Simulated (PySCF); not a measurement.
**The 2-electron isoelectronic series, spin-free X2C**

Calculated with PySCF 2.14 from differences of total energies of unrestricted determinants, without spin-orbit coupling. Each ion has its own even-tempered basis scaled to its charge (16s7p4d3f3g for the first); frozen: nothing. Ionisation energies in eV, correlation energies of the ion in mhartree.

```tsv
ion	configuration	UHF	MP2 (all electrons)	CCSD (all electrons)	CCSD(T) (all electrons)	CCSDT (all electrons)	FCI (all electrons)	LDA	E_corr MP2	E_corr CCSD(T)	NIST (with spin-orbit, Breit and QED)
Pu(92+)	1s2 (1S)	136744.0	136746.8	136746.8	136746.8	136746.8	136746.8	136621.7	-101.6	-101.9	136305.1 ± 2.4 (t)
Am(93+)	1s2 (1S)	140227.5	140230.3	140230.3	140230.3	140230.3	140230.3	140103.6	-103.6	-104.0	139769.5 ± 0.7 (t)
Cm(94+)	1s2 (1S)	143777.4	143780.3	143780.3	143780.3	143780.3	143780.3	143651.9	-105.8	-106.1	143311 ± 4 (t)
Bk(95+)	1s2 (1S)	147399.8	147402.7	147402.7	147402.7	147402.7	147402.7	147272.7	-108.1	-108.4	146917 ± 5 (t)
Cf(96+)	1s2 (1S)	151092.3	151095.3	151095.3	151095.3	151095.3	151095.3	150963.7	-110.5	-110.8	150593 ± 5 (t)
Es(97+)	1s2 (1S)	154860.8	154863.9	154863.9	154863.9	154863.9	154863.9	154730.6	-113.0	-113.4	154344 ± 6 (t)
Fm(98+)	1s2 (1S)	158703.0	158706.1	158706.2	158706.2	158706.2	158706.2	158571.2	-115.6	-116.0	158171 ± 6 (t)
Md(99+)	1s2 (1S)	162626.2	162629.5	162629.5	162629.5	162629.5	162629.5	162492.9	-118.3	-118.7	162066 ± 7 (t)
No(100+)	1s2 (1S)	166630.3	166633.6	166633.6	166633.6	166633.6	166633.6	166495.5	-121.3	-121.6	166050 ± 7 (t)
Lr(101+)	1s2 (1S)	170715.9	170719.3	170719.3	170719.3	170719.3	170719.3	170579.6	-124.3	-124.6	170116 ± 8 (t)
```

Each ion has its own basis, so a series isn't perfectly smooth.

NIST values marked (s) are semi-empirical, (t) theoretical. Open shells are high-spin determinants of the terms that Hund's rules give.

At high Z the X2C-1e correlation energies are inflated by the missing two-electron picture change in the 1s pairs.
